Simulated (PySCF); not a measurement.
Pu(89+) (plutonium, charge +89) across methods

[He] 2s2 2p1, 2P determinant. Calculation: PySCF 2.14, in an even-tempered Gaussian basis (17 s from 78 bohr⁻², ratio 2.2; 10 p from 100 bohr⁻², ratio 2.2; 5 d from 370 bohr⁻², ratio 2.4; 5 f from 560 bohr⁻², ratio 2.4; 4 g from 840 bohr⁻², ratio 2.4); the non-relativistic Hamiltonian (point nucleus).

| method | E (hartree) | mean ε 2s α (eV) | mean ε 2s β (eV) | mean ε 2p α (eV) | Σ⟨r²⟩ (bohr²) | ⟨S²⟩ |
| --- | --- | --- | --- | --- | --- | --- |
| r2SCANh | -11931.66 | -28193.7 | -28143.9 | -27969.1 | 0.01415 | 0.750 |
| UHF | -11931.76768 | -28333.8 | -28259.6 | -28127.7 | 0.01415 | 0.750 |
| PBE | -11931.26 | -28162.5 | -28122.5 | -27929.0 | 0.01415 | 0.750 |
| BP86 | -11932.38 | -28165.0 | -28125.6 | -27932.5 | 0.01415 | 0.750 |
| r2SCAN | -11931.63 | -28178.0 | -28130.9 | -27951.4 | 0.01415 | 0.750 |
| LDA | -11922.42 | -28149.7 | -28107.1 | -27911.0 | 0.01416 | 0.750 |
| PBE0 | -11931.42 | -28205.6 | -28157.2 | -27978.9 | 0.01415 | 0.750 |

A non-relativistic calculation at this Z misses sizeable relativistic shifts. Spin-orbit coupling, absent here, splits the open shell strongly.
